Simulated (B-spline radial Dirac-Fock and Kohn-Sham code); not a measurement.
Spin-orbit splitting of the 4d hole in neutral atoms, Po to Bk. Model: Dirac-Fock ΔSCF + Breit + QED. Program: a radial atomic solver.

| Z | element | 4d3/2 (eV) | 4d5/2 (eV) | splitting (eV) |
| --- | --- | --- | --- | --- |
| 84 | Po | 506.9 | 481.2 | 25.68 |
| 85 | At | 538.7 | 511.3 | 27.44 |
| 86 | Rn | 571.4 | 542.1 | 29.29 |
| 87 | Fr | 609.8 | 578.6 | 31.24 |
| 88 | Ra | 649.2 | 615.9 | 33.28 |
| 89 | Ac | 688.1 | 652.6 | 35.43 |
| 90 | Th | 727.5 | 689.9 | 37.68 |
| 91 | Pa | 756.6 | 716.5 | 40.03 |
| 92 | U | 791.1 | 748.6 | 42.50 |
| 93 | Np | 826.0 | 780.9 | 45.08 |
| 94 | Pu | 855.7 | 807.9 | 47.78 |
| 95 | Am | 891.2 | 840.6 | 50.59 |
| 96 | Cm | 933.0 | 879.5 | 53.53 |
| 97 | Bk | 963.4 | 906.8 | 56.60 |

Question: How does the splitting scale with Z?

Answer: A power law fitted over this range goes as Z^5.49. A fit of the fourth root gives (Z − 24.5)⁴, with a largest misfit of 0.1 %.

Values without a named source are computed, but for edge energies of neutral atoms, which are taken from tables.
